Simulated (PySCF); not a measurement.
B3LYP has the VWN-RPA correlation part, as in Gaussian. Delta-SCF ions had no search for a lower state. Excitations are Tamm–Dancoff values on a coarser integration grid. The basis has no diffuse functions, so Rydberg states are missing or too high.

Cartesian coordinates (Å):
SMILES: N#Cc1ccc2cccccc1-2
```xyz
19

N     -3.7805    -1.9960     0.1406
C     -3.0070    -1.1299     0.0666
C     -2.0384    -0.0967    -0.0210
C     -2.2871     1.2924    -0.1622
C     -1.0721     1.9815    -0.2122
C     -0.0149     1.0494    -0.1041
C      1.3464     1.3546    -0.1139
C      2.4413     0.4916    -0.0120
C      2.4482    -0.9015     0.1260
C      1.3777    -1.7990     0.1987
C      0.0063    -1.5280     0.1513
C     -0.6320    -0.2977     0.0200
H     -3.2801     1.7376    -0.2212
H     -0.9472     3.0584    -0.3168
H      1.5846     2.4187    -0.2156
H      3.4249     0.9684    -0.0445
H      3.4417    -1.3571     0.1861
H      1.6483    -2.8528     0.3071
H     -0.6601    -2.3937     0.2271
```
Charge 0, spin multiplicity 1.

Q: What vertical ionisation energy (Delta-SCF), LUMO, S1–T1 gap (TDA), S1 oscillator strength, total energy, brightest of the four lowest singlets (TDA), S1 excitation (TDA) and HOMO does B3LYP-D3(BJ)/def2-TZVP // B3LYP-D3(BJ)/def2-SVP (PySCF 2.14.0) give?

A: 
```json
{
  "vertical ionisation energy (Delta-SCF)": "7.81 eV",
  "LUMO": "-2.86 eV",
  "S1–T1 gap (TDA)": "0.40 eV",
  "S1 oscillator strength": "0.009",
  "total_energy": "-478.3029 Ha",
  "brightest of the four lowest singlets (TDA)": "5.21 eV",
  "S1 excitation (TDA)": "2.44 eV",
  "HOMO": "-6.12 eV"
}
```
